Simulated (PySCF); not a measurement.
Related species of one series. Theory: core-valence-separated Tamm–Dancoff BHandHLYP/aug-pcX-1 (pcseg-1 on H) in PySCF, non-relativistic, gas phase, PBE0-D3(BJ)/def2-SVP geometry. No shift to experiment was applied. One conformer each. Roots within 0.03 eV on the same or equivalent atoms are summed; «strongest» means within the roots computed.

Problem. Order them by the first intense line (a tenth or more of the edge's strongest) of the carbon K edge, lowest first.
A. `[BH2:1][CH2:2][C:3]([F:4])([F:5])[F:6]`
B. `[BH2:1][B:2]([CH3:3])[CH3:4]`
C. `[BH2:1][O:2][CH:3]([CH3:4])[CH3:5]`

Solution. B (283.95 eV), C (285.36 eV), A (285.67 eV).

```
    SMILES  E (eV)                f  core hole on                       site  polarised  strongest line (eV)            its f
    BB(C)C  283.95            0.004            C4  sp3 carbon bound to boron          –               285.69            0.031
   BOC(C)C  285.36  0.022, sum of 2         C4/C5              methyl carbon          –               286.16  0.049, sum of 2
BCC(F)(F)F  285.67            0.018            C2  sp3 carbon bound to boron          –               286.17            0.037
```

The range is 1.72 eV.

Problem. Order them by the first intense line (a tenth or more of the edge's strongest) of the boron K edge, lowest first.
A. `[BH2:1][CH2:2][C:3]([F:4])([F:5])[F:6]`
B. `[BH2:1][B:2]([CH3:3])[CH3:4]`
C. `[BH2:1][O:2][CH:3]([CH3:4])[CH3:5]`

Solution. B (184.76 eV), A (185.40 eV), C (187.00 eV).

| SMILES | E (eV) | f | core hole on | site | polarised | strongest line (eV) | its f |
| --- | --- | --- | --- | --- | --- | --- | --- |
| BB(C)C | 184.76 | 0.088 | B1 | three-coordinate boron | – | 185.52 | 0.089 |
| BCC(F)(F)F | 185.40 | 0.092 | B1 | three-coordinate boron | – | 185.40 | 0.092 |
| BOC(C)C | 187.00 | 0.082 | B1 | three-coordinate boron | – | 187.00 | 0.082 |

The range is 2.24 eV.

Run times: 3 timed runs behind this (inputs of 10 to 14 atoms) needed 15 to 41 s of wall time each, on one thread (processor not recorded).
